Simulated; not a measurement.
Reactions of C₂H₇B₂N (`NBC1BC1`).

Program: an electronic-structure code. Geometries: PBE0-D4/def2-TZVP. ΔE: electronic, gas phase. CBS: MP2 limit from def2 TZ/QZ plus the TZ coupled-cluster correction, frozen cores. This one scheme is used for every species, atoms too. Double bonds are as drawn, so ΔE can hold a change between cis and trans. DFT in def2-TZVPP. No spin–orbit coupling; open shells (•) take unrestricted orbitals. Spin–orbit coupling would lower the free atoms: a little for B, C. Elements past krypton have def2 core potentials. For I outer-core shells are correlated without core-valence functions, so the limit isn't a true one: a few kJ/mol of doubt a bond, and 10 to 20 or more in all where bonds break to atoms. One conformer a species, not always the lowest.

```
                                                            reaction  CCSD(T)/CBS(def2) (kJ/mol)
                               `NBC1BC1` + CH₃NH₂ → `NCC1BC1` + `BN`                          62
                       `NBC1BC1` + `C/N=C/O` → `NB/N=C/O` + `CC1BC1`                           ?
                                               `NBC1BC1` → `BC1BNC1`                           ?
                                    `NBC1BC1` + HI → `IC1BC1` + `BN`                          62
               `NBC1BC1` + `CC(C)F` → `CBN` + `C[C@@H](F)[C@@H]1BC1`                          26
                             `NBC1BC1` + `COCN` → `NBOCN` + `CC1BC1`                        -117
                                            `NBC1BC1` → `B/C=C(/B)N`                         128
`NBC1BC1` + `[CH3][Al]1[CH2][O]1` → `N[BH][Al]1[CH2][O]1` + `CC1BC1`                           ?
                                 `NBC1BC1` → 2 B• + 2 C• + 7 H• + N•                        4675
```

(1) Fill in the missing values. (Estimate.)

Largest T1 diagnostic: 0.017, for `N[BH][Al]1[CH2][O]1`.

Answers

(1) The calculation gave: `NBC1BC1` + `C/N=C/O` → `NB/N=C/O` + `CC1BC1`: -60.2 kJ/mol; `NBC1BC1` → `BC1BNC1`: +13.2 kJ/mol; `NBC1BC1` + `[CH3][Al]1[CH2][O]1` → `N[BH][Al]1[CH2][O]1` + `CC1BC1`: +95.1 kJ/mol.

Wall-clock times of runs on species here (2 to 14 atoms): PBE0-D4/def2-TZVPP single point (18 runs), 0.35 to 5 s each on 2 to 4 threads; PBE0-D4/def2-TZVP relaxation (18 runs), 2 s to 1.8 min each on 2 to 4 threads; CCSD(T)/def2-TZVPP single point (18 runs), 0.8 s to 17 min each on 2 to 4 threads, plus one NVIDIA H100 GPU for one of the runs; PBE0-D4/def2-TZVP vibrational analysis (13 runs), 3.6 s to 4 min each on 2 to 4 threads. They ran on various AMD EPYC, Arm Neoverse and Intel Xeon processors (where recorded). Some hosts and some GPUs were shared with other jobs. The program was a development build.
